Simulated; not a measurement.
Q: These are the eigenvalues of the occupied orbitals of an atom or ion with whole-number occupations (hartree). All-electron calculation, scalar-relativistic Kohn-Sham, SCAN, spin-polarised, spherical densities, finite nucleus; meta-GGA in the generalised Kohn-Sham scheme; Fermi nuclear charge, rms radius of each element as measured or else 0.836 A^(1/3) + 0.57 fm. Program: a radial shooting solver on a logarithmic mesh with Libxc functionals.

orbital  eigenvalue
1s up     -4164.983
1s down   -4164.820
2s up     -871.1384
2s down   -871.0372
2p up     -748.9893
2p down   -748.8337
3s up     -303.1567
3s down   -303.0309
3p up     -268.5290
3p down   -268.3688
3d up     -238.6038
3d down   -238.4121
4s up     -147.2472
4s down   -146.2405
4p up     -134.2249

Which element is it, and in what charge state? The configuration may be excited. Open shells, if any, are filled with parallel spins first.

A: Z = 90, thorium, charge +57: Th57+ in [Ar] 3d10 4s2 4p3. The list shows which subshells hold electrons but not how many an open one holds; the 1s level, -4165 hartree, gives Z - s = 91.3 by -(Z - s)^2/2, which with screening and relativity narrows Z to a few neighbours, and the depths of the outer levels then fix element, charge and occupations together.

Run time: the calculation behind this needed 0.6 s of wall time on one thread (processor not recorded).
